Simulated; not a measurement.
All-electron atom: the francium ion Fr2+ in [Hg] 6p5 (the NIST ground configuration). All-electron calculation, scalar-relativistic Kohn-Sham, BLYP, spin-polarised, spherical densities, finite nucleus; open shells are filled with parallel spins first (spin-orbit coupling, left out, can overturn this in heavy ions); Fermi nuclear charge, rms radius 5.6951 fm. Program: a radial shooting solver on a logarithmic mesh with Libxc functionals.

Normalised radial functions P(r) = r R(r), r in bohr:

r,6s up,6s down
0.001632,0.0685,0.0689
0.002554,0.0874,0.0878
0.003998,0.1041,0.1046
0.006257,0.1096,0.1101
0.009793,0.0880,0.0884
0.01533,0.0218,0.0219
0.02399,-0.0857,-0.0861
0.03755,-0.1658,-0.1666
0.05877,-0.0820,-0.0824
0.09199,0.1665,0.1673
0.1428,0.1812,0.1821
0.2236,-0.2355,-0.2367
0.3499,-0.1735,-0.1742
0.5477,0.4563,0.4586
0.8572,0.0594,0.0587
1.342,-0.8324,-0.8354
2.1,-0.7049,-0.7020
3.287,-0.1826,-0.1828
5.144,-0.0122,-0.0126

6s up: eigenvalue -43.934 eV, 5 radial nodes at r = 0.0170, 0.0690, 0.177, 0.394, 0.880 bohr, <r> = 1.74 bohr, 90 % of the charge inside 2.48 bohr. 6s down: eigenvalue -43.350 eV, 5 radial nodes at r = 0.0170, 0.0690, 0.177, 0.394, 0.880 bohr, <r> = 1.73 bohr, 90 % of the charge inside 2.47 bohr.

The calculation behind this took 0.32 s of wall time on one thread (processor not recorded).
